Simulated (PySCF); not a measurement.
C5H7F2N.
Bonds: F1–C2, C2–F3, C2–C4, C4–C5 (double), C5–C6, C6–N7, N7–C8, C4–C8. Hydrogens: H9 on C2; H10 on C5; H11, H12 on C6; H13 on N7; H14, H15 on C8.

A PySCF run (density fitting, gas phase, GFN2-xTB geometry) gave HOMO -6.71 eV, LUMO 5.37 eV, dipole 1.72 D and E = -442.893 Eh.

Question: Which of these levels was it?
A. wB97X-D/3-21G
B. LDA/pcSseg-1
C. LC-wPBE/STO-3G

Answer: C. It is LC-wPBE/STO-3G. All candidates on this geometry:

```tsv
level and settings	kind	basis functions	SCF cycles	E (Eh)	HOMO (eV)	LUMO (eV)	dipole (D)
LDA/pcSseg-1	LDA	171	15	-445.6185	-5.37	-1.54	2.54
wB97X-D/3-21G, grid level 1, start guess vsap	range-separated hybrid	86	11	-446.5573	-8.04	1.94	2.67
LC-wPBE/STO-3G, fitting basis def2-qzvpp-jkfit, energy threshold 1e-08 Eh	range-separated hybrid	47	9	-442.8933	-6.71	5.37	1.72
```

The nearest other candidate, by the summed differences of HOMO and LUMO, is wB97X-D/3-21G: its HOMO differs by -1.33 eV and its LUMO by -3.43 eV. wB97X-D ran without the empirical dispersion term, which would shift the total energy alone. Cycle counts include a coarse-grid stage where the run had one.

Wall-clock times with 15 atoms in the input: LC-wPBE/STO-3G NMR shielding, 6.8 s; wB97X-D/3-21G indirect spin-spin coupling, 10 s; LDA/pcSseg-1 NMR shielding, 21 s. They ran on one thread of AMD EPYC 9R14. Each time covers all that its run computed. The hosts were shared, so the times are rough.
